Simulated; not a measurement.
Reaction (redistribution): `O[CH2][Al]([F])[Cl]` + `CB(S)O[SiH3]` → `[CH3][Al]([F])[CH2]O` + `[SiH3]OB(S)Cl`

Isolated molecules relaxed with PBE0-D4/def2-TZVP; ΔE leaves out vibrations. CCSD(T)/CBS adds triple-zeta CCSD(T) − MP2 to the extrapolated MP2 energy (def2 sets, frozen cores). One conformer a species, not always the lowest.

`O[CH2][Al]([F])[Cl]`:

```xyz
8

O    -0.522    1.003   -1.242
C     0.434    0.702   -0.233
Al   -0.106   -0.804    0.900
F     0.489   -1.066    2.409
Cl   -1.482   -2.172    0.126
H    -0.774    0.193   -1.692
H     1.437    0.546   -0.659
H     0.524    1.598    0.390
```

`CB(S)O[SiH3]`:

```xyz
12

C    -0.365   -0.198    2.111
B    -0.490   -0.055    0.557
S    -2.163    0.078   -0.151
O     0.638   -0.033   -0.199
Si    1.155    0.148   -1.747
H     0.175   -1.119    2.353
H     0.237    0.625    2.509
H    -1.320   -0.211    2.637
H    -1.826    0.163   -1.449
H     2.215   -0.858   -1.990
H     0.046   -0.058   -2.717
H     1.699    1.518   -1.912
```

`[CH3][Al]([F])[CH2]O`:

```xyz
11

C     1.789   -0.325    0.032
Al   -0.019   -0.604    0.683
F    -0.274   -1.642    1.950
C    -1.594    0.299   -0.086
O    -1.306    0.909   -1.351
H     2.144    0.683    0.273
H     1.834   -0.422   -1.057
H     2.496   -1.034    0.469
H    -2.364   -0.453   -0.289
H    -2.078    1.011    0.599
H    -0.628    1.576   -1.224
```

`[SiH3]OB(S)Cl`:

Cartesian coordinates in Å:
```
Si 1.171 1.073 -0.451
O -0.203 0.656 0.372
B -0.986 -0.417 0.547
S -0.596 -2.001 -0.245
Cl -2.415 -0.253 1.571
H 0.789 2.002 -1.539
H 2.076 1.743 0.511
H 1.817 -0.140 -1.012
H -1.653 -2.663 0.246
```

```csv
species,HF/def2-QZVPP energy (Eh)
`O[CH2][Al]([F])[Cl]`,-915.62109
`CB(S)O[SiH3]`,-828.19997
`[CH3][Al]([F])[CH2]O`,-495.65526
`[SiH3]OB(S)Cl`,-1248.12811
```

Problem. Work out ΔE.

Solution. ΔE = (-495.65526) + (-1248.12811) − (-915.62109) − (-828.19997) = 0.03769 Eh = +99.0 kJ/mol. CCSD(T)/CBS gives +88.3 kJ/mol.

Largest T1 diagnostic among the species: 0.012.

From PBE to PBE0 (25 % exact exchange), in def2-TZVPP and without D4, ΔE moves by +4.7 kJ/mol. In def2-TZVPP, CCSD(T) changes the Hartree–Fock value by −12.4 kJ/mol (the triples alone add −2.2 kJ/mol) and MP2 changes it by −13.3 kJ/mol.

Wall times of runs on species here (8 to 12 atoms): PBE0-D4/def2-TZVPP single point (4 runs), 2.5 to 4.7 s each; MP2/def2-QZVPP single point (4 runs), 18 to 28 s each; PBE0-D4/def2-TZVP relaxation (4 runs), 34 s to 2.2 min each; CCSD(T)/def2-TZVPP single point (4 runs), 2.1 to 3.6 min each; PBE0-D4/def2-TZVP vibrational analysis (3 runs), 2.2 to 3.1 min each. They ran on 2 to 4 threads of Arm Neoverse V1. The hosts were shared with other jobs. The program was a development build.
